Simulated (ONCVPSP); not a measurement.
# Pseudopotential generation for actinium: ONCV, PW91, scalar-relativistic.

actinium, optimised norm-conserving Vanderbilt (ONCV), made with ONCVPSP 4.0.1 (PW91, scalar-relativistic). Core [Xe] 4f14 5d10, reference 6s2 6p6 6d1 7s2. Waves: 6s+7s: rc 2.45 bohr, ncon 4, nbas 7, qcut 4.9 1/bohr, 2 projectors; 6p: rc 2.85 bohr, ncon 3, nbas 6, qcut 5.2 1/bohr, 1 projector; 6d: rc 4.00 bohr, ncon 5, nbas 10, qcut 3.2 1/bohr, 2 projectors, debl 3.7 Ha; f scattering state at 0.08 Ha: rc 3.00 bohr, ncon 4, nbas 8, qcut 3.9 1/bohr, 2 projectors, debl 1.2 Ha. Local part: polynomial inside 2.35 bohr (lpopt 5, dvloc0 6 Ha). Core correction: Teter function fitted to the true core (icmod 2), fcfact 0.65.

In the f channel the program set the typed energies aside and used -0.000, 1.200 Ha.

All-electron outer shells of the reference configuration (PW91, scalar-relativistic, ld1.x):

```
shell  level (eV)  outermost node (bohr)  outermost maximum (bohr)
   6s      -40.65                   0.83                      1.45
   6p      -20.16                   0.95                      1.75
   7s       -3.98                   1.90                      3.76
   6d       -2.29                   1.17                      2.65
```

Task: Estimate the cutoffs (Ha) at which the residual kinetic energy of the hardest occupied pseudo-wave falls to 1 and 0.1 mHa per electron.

Result: 8.7 Ha and 10 Ha. The cutoffs count occupied waves only; projector 2 of the f channel, the hardest unoccupied one, needs 37 Ha at the loose tolerance.

Task: What does a ghost test show?

Result: No bound ghost flagged; GHOST(+) flags only above 600 eV.

Its largest configuration-test error is -29 meV (6s2 6p6 6d1 7s0). 1 of 4 tests not solved or not reliable.

Timing: the ONCVPSP run behind this needed 6 s (wall time) on one thread (processor not recorded).
